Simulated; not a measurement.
The multiplicity was assumed; other spin states weren't computed. def2 core potentials replace the inner electrons of Sb.

Species: Sb4S6 (charge 0, multiplicity 1), formula S6Sb4.

Problem. How many basis functions does frozen-core CCSD(T)/def2-SVP // B3LYP-D3(BJ)/def2-SVP use, how many core orbitals are frozen, and how many electrons are correlated?

Solution. 212 basis functions and 46 frozen orbitals, which leaves 96 correlated electrons (filled d shells below the valence shell are correlated). Core time is of the order of minutes.
